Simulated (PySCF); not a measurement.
**Removal energies of Lr(85+) from EOM-IP-GCCSD**

Reference: closed-shell Lr(85+), [Ar]; one electron is removed. Calculated with PySCF 2.14, two-component X2C-1e with screened spin-orbit coupling, an uncontracted even-tempered set (17 s from 13 bohr⁻², ratio 2.6; 15 p from 17 bohr⁻², ratio 2.6; 5 d from 17 bohr⁻², ratio 2.8; 3 f from 250 bohr⁻², ratio 2.8); frozen [Ne]; the 58 highest virtual spinors dropped; of the others 54 kept and the rest restored at second order. No Breit or QED terms. Binding energies in eV.

```tsv
level	Koopmans	second order	EOM-CCSD
3s1/2	14953.6	14938.1	14915.3
3p1/2	14580.8	14579.5	14579.2
3p3/2	12720.0	12721.7	12722.0
```

One-hole weights below 0.9, a sign of mixing with satellites: 3s1/2 (0.69).

For comparison, the ionisation energy of Lr(85+) is 12710 ± 220 eV (theoretical estimate listed by NIST; NIST Atomic Spectra Database, ionization energies).
